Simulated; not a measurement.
A geometry optimisation was started from the structure below. VOCl3, start shape: square pyramidal with the centre at the apex.

```xyz
5

V      0.0000    -0.1088     0.8429
Cl     2.3954    -0.1088    -0.2741
Cl     0.0000     2.2866    -0.2741
Cl    -2.3954    -0.1088    -0.2741
O      0.0000    -1.9603    -0.0205
```
Charge 0, spin multiplicity 1.

**Question.** Where does a relaxation with PBE-D3(BJ)/def2-TZVP, restricted as run take it?

**Answer.** After 14 energy evaluations the energy has fallen by 187.8 kcal/mol and the intended bonds are there, in a shape that is tetrahedral. The end point (C3v): minimum.

Final geometry:
```xyz
5

V      0.0000    -0.0729    -0.0555
Cl     1.7647    -0.1511     1.1652
Cl     0.0000     1.6990    -1.2680
Cl    -1.7647    -0.1511     1.1652
O      0.0000    -1.3240    -1.0068
```

Bonds are judged by distance (1.2 times the sum of covalent radii, 1.32 for bridging hydrogen, 1.5 where pieces are held stiffly; atoms across a flat four-ring of two O, N, S or halogen bridges, and doubly bridged s-block atoms, are not joined).
